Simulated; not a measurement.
Coupled-cluster diagnostics for the cluster Al3O3⁺.

Geometry of the singlet (r2SCAN-D4/def2-SVP):

Cartesian coordinates in Å:
```
Al 3.136 -0.048 1.213
Al -0.033 0.001 -0.013
Al -2.254 0.034 -0.871
O -1.652 -0.180 0.723
O 1.534 -0.023 0.593
O -0.731 0.216 -1.644
```

Correlated methods freeze 18 core orbitals. Another isomer (singlet) lies 0.68 eV lower at PBE0-D4/def2-TZVP; other spin states weren't run for this one.

Question: Estimate the CCSD(T) correlation energy, the shares of MP2 and (T), T1 and the reference's ⟨S²⟩ for: charge 1, singlet, own geometry in def2-TZVPP; and the rough time on 4 threads of Arm Neoverse V1 on a shared host.

Answer: 
```
                          state       basis  correlation (eV)  MP2 share (%)  (T) share (%)     T1  ⟨S²⟩ (pure)  wall time   remarks
charge 1, singlet, own geometry  def2-TZVPP           -24.991           95.9            4.3  0.025  0.00 (0.00)       67 s  large T1
```
Customary marks for T1 are 0.02 (closed shells), 0.045 (open shells) and about 0.05 (3d metals). T1 exceeds 0.02 in 1 of 1 rows and 0.045 in 0; the higher it lies, the less the single-reference result can be trusted.
